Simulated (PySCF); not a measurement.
PySCF was given this input:
```python
from pyscf import gto, scf, dft

mol = gto.M(
    atom='''
C    -0.11782134    0.97244023    0.00402460
C     1.20949826    1.06784053    0.01132795
Cl   -0.59700984   -0.85895942   -0.00717248
H     1.97685805    0.28124257    0.01154024
H     1.62224777    2.07938296    0.01827654
''',
    basis='cc-pvdz',
    charge=-1,
    verbose=4,
)

mf = dft.RKS(mol)
mf.xc = 'wb97x'
mf = mf.density_fit(auxbasis='def2-universal-jkfit')
mf.kernel()
```

Task: What does this run give for the number of basis functions, HOMO-LUMO gap, total energy, Mulliken (on the basis functions themselves) charges in atom order, HOMO energy, nuclear repulsion energy?

Result: 
```json
{
 "number_of_basis_functions": "56",
 "HOMO-LUMO gap": "11.41 eV",
 "total_energy": "-537.533891 Ha",
 "Mulliken (on the basis functions themselves) charges in atom order": "C1 -0.35, C2 -0.11, Cl3 -0.40, H4 -0.08, H5 -0.06",
 "HOMO energy": "-2.06 eV",
 "nuclear_repulsion_energy": "77.9649 Eh"
}
```
